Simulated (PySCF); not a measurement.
# How methods differ on the excitation energy of At

At [Xe] 4f14 5d10 6s2 6p5 (2P) → At [Xe] 4f14 5d10 6s2 6p4 7s1 (4P), as a difference of total energies. Calculation: PySCF 2.14, in aug-cc-pVTZ-PP with ECP60MDF (6s5p4d2f, 55 functions); a scalar-relativistic core potential. Correlated levels: valence: 5s2 5p6 5d10 frozen. The calculations carry no spin-orbit coupling.

```
           method  excitation energy (cm⁻¹)
              UHF                     46236
              LDA                     50701
              PBE                     49379
             PBE0                     50213
           r2SCAN                     50994
            B3LYP                     50870
             BP86                     49883
            wB97X                     54254
          LC-wPBE                     51718
    MP2 (valence)                     48926
SCS-MP2 (valence)                     49929
```

Spin-orbit coupling is strong in these open shells (close to jj coupling). The scalar numbers leave it out and a first-order estimate fails, so it can dominate the gap to the real levels.

The promoted electron is Rydberg-like, and one or two diffuse shells describe it only roughly, which tends to raise the upper state.
